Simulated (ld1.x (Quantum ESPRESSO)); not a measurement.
# Logarithmic derivatives: lithium, ultrasoft

ld1.x (Quantum ESPRESSO) 7.5 input, shortened:

```
&input
   title='Li', zed=3., rel=0, dft='PBE', iswitch=3,
   config='[He] 2s1 2p0'
 /
 &inputp
   pseudotype=3, tm=.true., lloc=-2, rcloc=2.55,
   nlcc=.true., new_core_ps=.true., rcore=2.95
 /
4
2S  1  0   1.00   0.00  3.00  3.20  0.0
2S  1  0   0.00   2.70  3.00  3.20  0.0
2P  2  1   0.00   0.00  3.45  4.35  0.0
2P  2  1   0.00   0.55  3.45  4.35  0.0
 &test
   configts(1)='2s1 2p0'
 /
```

The phase is arctan(r·u′/u) with u = r·R(r), unwrapped; energies in Ry, scanned from -2 to 5 Ry. A pole is an energy at which the radial function vanishes at the test radius. The pseudo phase is shifted by a multiple of π to meet the all-electron one at the reference energy, and phase errors are pseudo minus all-electron; the curves can meet again beyond the range given. Levels narrower than the energy grid can be missing from the lists of poles.

Question: For each channel, where are the poles, and over which energies does the pseudopotential scatter like the atom?

Answer:

```json
{"channel": "s", "radius (bohr)": "4.69", "reference energy (Ry)": "-0.21", "poles, all-electron": "0.04, 1.82, 4.66", "poles, pseudo": "0.05, 2.34", "unbroken range about the reference energy with phases within 0.05 rad": "below 0.4", "phase error 1 Ry above the reference energy (rad)": "+0.654"}
{"channel": "p", "radius (bohr)": "4.69", "reference energy (Ry)": "-0.08", "poles, all-electron": "0.22, 1.70, 4.16", "poles, pseudo": "0.24, 0.40, 4.70", "unbroken range about the reference energy with phases within 0.05 rad": "below 0.3", "phase error 1 Ry above the reference energy (rad)": "-1.136"}
```

A Bessel basis up to 400 Ry misses an occupied level by 0.19 Ry, so cutoffs and ghosts were not judged.

Phases in the s channel:

```tsv
E (Ry)	all-electron	pseudo
-2.00	1.409	1.409
-1.76	1.396	1.397
-1.52	1.380	1.380
-1.28	1.357	1.358
-1.04	1.325	1.325
-0.80	1.268	1.270
-0.56	1.138	1.141
-0.32	0.390	0.395
-0.08	-1.406	-1.403
0.16	-1.667	-1.656
0.40	-1.833	-1.796
0.64	-2.183	-2.004
0.88	-3.697	-2.704
1.12	-4.411	-4.060
1.36	-4.582	-4.436
1.60	-4.663	-4.565
1.84	-4.716	-4.632
2.08	-4.762	-4.677
2.32	-4.812	-4.710
2.56	-4.883	-4.740
2.80	-5.031	-4.769
3.04	-5.670	-4.802
3.28	-7.300	-4.846
3.52	-7.624	-4.919
3.76	-7.725	-5.095
4.00	-7.777	-6.040
4.24	-7.811	-7.436
4.48	-7.837	-7.674
4.72	-7.859	-7.762
4.96	-7.880	-7.814
```

Timing: the calculation behind this took 0.87 s (wall time) on one thread (processor not recorded).
